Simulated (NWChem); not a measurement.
System: C4H5NO; SMILES C1CC(C=O)=N1

```xyz
11

O      0.3233    -2.3255     0.0000
C     -0.5151    -1.4615     0.0000
C     -0.1882    -0.0186     0.0000
N     -1.0416     0.9475     0.0000
C      0.0659     1.9265     0.0000
C      1.0890     0.7637     0.0000
H     -1.6128    -1.6766     0.0000
H      0.0539     2.5697    -0.8943
H      0.0539     2.5697     0.8943
H      1.7180     0.6585    -0.8965
H      1.7180     0.6585     0.8965
```
Atoms are numbered in this order, from 1.

Computed with NWChem. Pople sets run with spherical d functions. Geometry: optimised at PBE0/def2-SVP. Atomic charges in e: unrestrained fits to the electrostatic potential beside Mulliken populations; buried atoms are poorly determined by the fit.

Q: Estimate the computed values for Hartree-Fock/6-31G*. Quantities: ESP O1; Mulliken O1; ESP C2; Mulliken C2; ESP C3; Mulliken C3; ESP N4; Mulliken N4; ESP C5; Mulliken C5; relative RMS misfit of the potential (%).

A: 
```yaml
ESP O1: -0.47
Mulliken O1: -0.49
ESP C2: 0.35
Mulliken C2: 0.30
ESP C3: 0.50
Mulliken C3: 0.21
ESP N4: -0.64
Mulliken N4: -0.43
ESP C5: 0.48
Mulliken C5: -0.16
relative RMS misfit of the potential (%): 26
```
